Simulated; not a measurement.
Results of a calculation; reference values are marked as such.
Q: All-electron atom: Bh I in [Rn] 5f14 6d5 7s2. Code: a radial shooting solver on a logarithmic mesh with Libxc functionals. Model: non-relativistic Kohn-Sham, exchange-only PBE, spin-polarised, spherical densities, point nucleus; open shells are filled with parallel spins first (spin-orbit coupling, left out, can overturn this in heavy ions); relativity is left out, which matters for an element this heavy. Some entries of the table are withheld. Estimate them.

orbital,occ.,eigenvalue (eV),<1/r> (bohr^-1),<r> (bohr)
1s down,1,-137470.7,106.4,0.01412
1s up,1,-137470.7,106.4,0.01412
2s up,1,-24585.06,25.40,0.05876
2s down,1,-24584.90,25.40,0.05876
2p up,3,-23906.66,25.46,0.04946
2p down,3,-23906.54,25.46,0.04946
3s up,1,-6512.076,10.14,0.1446
3s down,1,-6512.026,10.14,0.1446
3p up,3,-6168.764,10.11,0.1366
3p down,3,-6168.718,10.11,0.1366
3d up,5,-5527.004,10.08,0.1177
3d down,5,-5526.918,10.08,0.1177
4s up,1,-1779.691,4.732,0.3006
4s down,1,-1779.606,4.733,0.3006
4p up,3,-1612.684,4.666,0.2978
4p down,3,-1612.590,4.666,0.2978
4d up,5,-1299.040,4.537,0.2895
4d down,5,-1298.924,4.537,0.2895
4f up,7,-857.9139,4.350,0.2686
4f down,7,-857.8054,4.350,0.2686
5s up,1,-409.8036,2.302,0.5955
5s down,1,-409.5929,2.301,0.5955
5p up,3,-338.6985,2.217,0.6122
5p down,3,-338.4904,2.217,0.6122
5d up,5,-210.5250,2.031,0.6543
5d down,5,-210.2939,2.032,0.6539
6s up,1,-59.9840,0.9898,1.307
6s down,1,-57.5383,1.003,1.294
5f up,7,-51.1716,1.643,0.7907
5f down,7,-50.6563,1.651,0.7854
6p up,3,-38.7160,0.8897,1.444
6p down,3,-35.8470,0.9029,1.428
6d up,5,(1),0.6307,2.032
6d down,0,(2),0.6135,2.142
7s up,1,(3),0.3413,3.662
7s down,1,(4),0.2970,4.187

A: 
(1) 6d up eigenvalue (eV): -7.7298
(2) 6d down eigenvalue (eV): -4.4656
(3) 7s up eigenvalue (eV): -4.4571
(4) 7s down eigenvalue (eV): -3.0749

Cost: the calculation behind this took 0.53 s of wall time on one thread (processor not recorded).
